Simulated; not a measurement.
Th69+, configuration [Ar] 3d3.

Calculated with a radial shooting solver on a logarithmic mesh with Libxc functionals: Dirac Kohn-Sham, PBE, spin-unpolarised, spherical densities, point nucleus; open shells are shared between the two j in proportion to 2j + 1.

Energy parts (eV):
total: -578064.34
kinetic: 726334.51
electron-nucleus: -1361930.72
Hartree: 64519.83
exchange-correlation: -6987.96

Orbitals (lengths in bohr, moments of r in powers of bohr; r(max) is where P^2 peaks):
1s1/2: occ. 2; eigenvalue (eV) -115276.4; <r^2> 0.0002779; r(max) 0.008434; small-component weight 1.21e-01
2s1/2: occ. 2; eigenvalue (eV) -25655.58; <r^2> 0.004059; r(max) 0.05001; small-component weight 2.88e-02
2p1/2: occ. 2; eigenvalue (eV) -24956.72; <r^2> 0.002809; r(max) 0.03590; small-component weight 2.88e-02
2p3/2: occ. 4; eigenvalue (eV) -21479.18; <r^2> 0.003939; r(max) 0.04449; small-component weight 2.46e-02
3s1/2: occ. 2; eigenvalue (eV) -9834.932; <r^2> 0.02415; r(max) 0.1374; small-component weight 1.08e-02
3p1/2: occ. 2; eigenvalue (eV) -9557.389; <r^2> 0.02148; r(max) 0.1269; small-component weight 1.07e-02
3p3/2: occ. 4; eigenvalue (eV) -8661.653; <r^2> 0.02639; r(max) 0.1425; small-component weight 9.63e-03
3d3/2: occ. 1.2; eigenvalue (eV) -8282.445; <r^2> 0.01926; r(max) 0.1085; small-component weight 9.40e-03
3d5/2: occ. 1.8; eigenvalue (eV) -8088.642; <r^2> 0.02053; r(max) 0.1126; small-component weight 9.12e-03

The highest occupied level is 3d5/2 at -8088.6 eV. For comparison, the ionisation energy in NIST's Atomic Spectra Database is 8350 eV (theoretical). In exact Kohn-Sham theory the highest level is minus the ionisation energy, but local and semilocal functionals leave it too shallow, through self-interaction and a potential that decays too fast; potentials with the right tail come closer. Summed over all electrons, <r^2> = 0.2869 bohr^2, which gives a Langevin (diamagnetic) susceptibility term of -0.227 x 10^-6 cm^3/mol. The density falls to 0.001 e/bohr^3 at r = 0.49 bohr.

Beside tabulated values, note that spin-unpolarised runs miss the spin-polarisation part of the exchange energy of open shells.

The run behind this took 0.07 s (wall time) on one thread (processor not recorded).
